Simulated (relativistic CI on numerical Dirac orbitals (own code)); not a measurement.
## Slater and spin-orbit integrals, Sg LXII

Calculated at this level of theory: Dirac-Coulomb-Breit CI, orbitals from a KLI potential per configuration, QED by a radiative potential, unscaled Slater integrals (own radial code, finite nucleus).

Slater integrals F^k, G^k are unscaled and averaged over j, outside the closed core [Ar] 3d10; ζ comes from projecting the Hamiltonian with its Breit term on Σ l·s of the shell.

- 4s2 4p6 4d9: ζ(4d) = 367580 cm⁻¹; <r>(4d) = 0.2582, <r^2>(4d) = 0.07644 (bohr units).
- 4s2 4p6 4d8 4f: F^2(4d,4d) = 384230, F^4(4d,4d) = 261530, ζ(4d) = 367280, F^2(4d,4f) = 389290, F^4(4d,4f) = 251850, G^1(4d,4f) = 375140, G^3(4d,4f) = 265560, G^5(4d,4f) = 197230, ζ(4f) = 81356 cm⁻¹; <r>(4d) = 0.2583, <r^2>(4d) = 0.07653, <r>(4f) = 0.2365, <r^2>(4f) = 0.06315 (bohr units).
- 4s2 4p5 4d10: ζ(4p) = 3.3733e+06 cm⁻¹; <r>(4p) = 0.255, <r^2>(4p) = 0.07422 (bohr units).

Q: Give the Racah parameters of the d shell in 4s2 4p6 4d8 4f.

A: B = F²/49 − 5F⁴/441 = 4876 cm⁻¹ and C = 35F⁴/441 = 20756 cm⁻¹.

Averages of the first 10 configurations, taken without configuration mixing, which lowers the lowest level and can move excited configurations by several eV; other configurations of the list can lie among them:

```json
{"Configuration": "4s2 4p6 4d9", "Parity": "even", "States": "10", "Average energy above the lowest level (eV)": "47.7"}
{"Configuration": "4s2 4p6 4d8 4f", "Parity": "odd", "States": "630", "Average energy above the lowest level (eV)": "473.5"}
{"Configuration": "4s2 4p5 4d10", "Parity": "odd", "States": "6", "Average energy above the lowest level (eV)": "655.6"}
{"Configuration": "4s2 4p5 4d9 4f", "Parity": "even", "States": "840", "Average energy above the lowest level (eV)": "1077.5"}
{"Configuration": "4s 4p6 4d10", "Parity": "even", "States": "2", "Average energy above the lowest level (eV)": "1292.2"}
{"Configuration": "4s 4p6 4d9 4f", "Parity": "odd", "States": "280", "Average energy above the lowest level (eV)": "1714.2"}
{"Configuration": "4s2 4p6 4d8 5s", "Parity": "even", "States": "90", "Average energy above the lowest level (eV)": "1215.3"}
{"Configuration": "4s2 4p6 4d7 4f 5s", "Parity": "odd", "States": "3360", "Average energy above the lowest level (eV)": "1640.2"}
{"Configuration": "4s2 4p6 4d8 5p", "Parity": "odd", "States": "270", "Average energy above the lowest level (eV)": "1493.1"}
{"Configuration": "4s2 4p6 4d8 5d", "Parity": "even", "States": "450", "Average energy above the lowest level (eV)": "1761.3"}
```

The calculation behind this took 2.4 s on one thread of Intel Xeon Platinum 8375C (Ice Lake). The host was shared with other jobs.
